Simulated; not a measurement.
Cost and result up the ladder for trans-PtMe(PMe3)2Cl (C7H21ClP2Pt) (32 atoms). Total charge 0; singlet. Geometry: PBE0-D4/def2-SVP.

```xyz
32

Pt   -0.004   -0.021    0.016
C    -0.575   -1.990    0.044
H     0.186   -2.670    0.457
H    -0.799   -2.339   -0.981
H    -1.490   -2.131    0.647
P    -2.068    0.673   -0.727
C    -3.399   -0.552   -0.984
C    -2.810    1.912    0.386
C    -1.942    1.541   -2.326
H    -4.309   -0.065   -1.367
H    -3.628   -1.051   -0.032
H    -3.064   -1.316   -1.699
H    -3.024    1.447    1.359
H    -2.057    2.700    0.532
H    -3.736    2.332   -0.037
H    -1.181    2.326   -2.201
H    -1.598    0.837   -3.097
H    -2.906    1.980   -2.626
Cl    0.637    2.351   -0.057
P     2.148   -0.407    0.735
C     2.526    0.528    2.255
C     2.710   -2.105    1.111
C     3.373    0.205   -0.470
H     3.589    0.444    2.527
H     1.901    0.154    3.078
H     2.258    1.577    2.058
H     2.090   -2.532    1.912
H     2.604   -2.737    0.218
H     3.764   -2.101    1.430
H     3.295   -0.379   -1.399
H     3.109    1.251   -0.688
H     4.398    0.139   -0.074
```

The program on 6 threads of Intel Xeon on a shared host. Times are rough, and most runs start from the orbitals of an earlier one. PBE0-D4/def2-TZVP serves as the yardstick here, not as an exact answer. Differences are given only for rows in sets of like size (and for xTB, whose basis is part of the method), since another set adds its own error. Binding counts from free atoms at the same level (Pt triplet, C triplet, H doublet, P quartet, Cl doublet; other spins of the atoms weren't run), without zero-point energy or a counterpoise term.

In the def2 sets Pt takes a core potential; there is no spin–orbit coupling. B3LYP takes the VWN-RPA correlation. Correlated methods freeze 22 core orbitals; core or outer-core shells of Pt are correlated, in sets that lack core-valence functions. The rows differ in basis, and correlated rows in double-zeta sets carry the largest basis error.

Correlated methods converge slowly with the basis, most of all in double-zeta sets.

```csv
level,functions,wall time,binding energy per atom (eV),difference from PBE0-D4/def2-TZVP (eV)
PBE-D4/def2-SVP,289,4.3 s,3.92,–
PBE-D4/def2-TZVP,494,8.5 s,3.92,0.05
PBE0-D4/def2-SVP,289,8.5 s,3.87,–
BLYP-D4/def2-TZVP,494,9 s,3.83,-0.04
MP2/def2-SVP,289,10 s,3.68,–
r2SCAN-D4/def2-TZVP,494,14 s,3.87,0.00
B3LYP-D4/def2-TZVP,494,20 s,3.85,-0.02
PBE0-D4/def2-TZVP (with forces),494,35 s,3.87,0.00
```
